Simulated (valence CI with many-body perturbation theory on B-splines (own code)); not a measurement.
Results of a calculation; reference values are marked as such.
## Sensitivity of CI+MBPT for At⁶³⁺

Level of theory: relativistic CI+MBPT: four valence electrons over a frozen Dirac-Fock core [Ar], a basis of 6 s, 6 p, 5 d, 5 f, 1 g functions for each j, with the one-electron correlation potential Σ1, the two-electron term Σ2, the three-electron term Σ3, Breit, model QED; selected CI, second order for the rest, scaled by the run's own slope (own B-spline code, finite nucleus).

No measured spectrum was set against this ion. As an estimate, large intervals hold to a few tenths of a per cent, small ones and those within an open d or f shell to about a per cent. The list stops below the first excitations out of the core. Only levels of the ground parity were solved; by the run's estimate the other parity begins above the list, which can be wrong where configurations are misplaced.

The reference run has the lowest level (3d3/2^4) J=0 and an ionisation energy of 7068.75 eV. Its largest variational space holds 7810 state functions.

Levels are named by their leading jj configuration (3d3/2^4 stands for four electrons in 3d with j = 3/2), which in mixed levels can hold well under half, so a name can repeat and another be missing. Letters in brackets count levels of one name in rising energy.

Changed runs:
A. Breit term on → off
B. shift of the energy in Σ1 (hartree) 0 → -74.817; averaging of valence orbitals over low configurations on → off
C. correlating orbitals by l 3 3 3 3 1 → 6 2 1 3 2
D. correlating orbitals by l 3 3 3 3 1 → 0 0 0 0 0 (bad on purpose)

Excitation energies of the reference run in cm⁻¹, and shifts in cm⁻¹:

| Level | Reference | A | B | C | D |
| --- | --- | --- | --- | --- | --- |
| (3d3/2^3 3d5/2) J=1 | 1046920 | +24380 | -62963 | -43 | -1619 |
| (3d3/2^3 3d5/2) J=4 | 1155210 | +46055 | -63024 | -74 | -876 |
| (3d3/2^3 3d5/2) J=2 | 1199220 | +33880 | -63914 | -84 | -225 |
| (3d3/2^3 3d5/2) J=3 | 1228520 | +35252 | -63634 | -81 | -101 |
| (3d3/2^2 3d5/2^2) J=2 | 2172680 | +50256 | -125086 | -100 | -2062 |
| (3d3/2^2 3d5/2^2) J=0 | 2177050 | +45109 | -125816 | -79 | -2129 |
| (3d3/2^2 3d5/2^2) J=4 [a] | 2199960 | +66510 | -126013 | -106 | -2276 |
| (3d3/2^2 3d5/2^2) J=3 [a] | 2222600 | +58036 | -126085 | -112 | -2028 |
| (3d3/2^2 3d5/2^2) J=5 | 2248520 | +77278 | -125758 | -123 | -2014 |
| (3d3/2^2 3d5/2^2) J=6 | 2272160 |  | -125856 | -139 | -1955 |
| (3d3/2^2 3d5/2^2) J=1 | 2313110 |  | -126445 | -131 | -868 |
| (3d3/2^2 3d5/2^2) J=3 [b] | 2330480 |  | -125560 | -143 | -759 |
| Ionisation energy (eV) | 7068.75 | +8.35 | -5.08 | -0.011 | -0.61 |

A blank means that the level has no clear partner in that run.

Timing: 5 timed runs behind this took 11 to 18 s of wall time each (median 17 s), on one thread of AMD EPYC 7R32 (Zen 2). The hosts were shared with other jobs, which can slow a run.
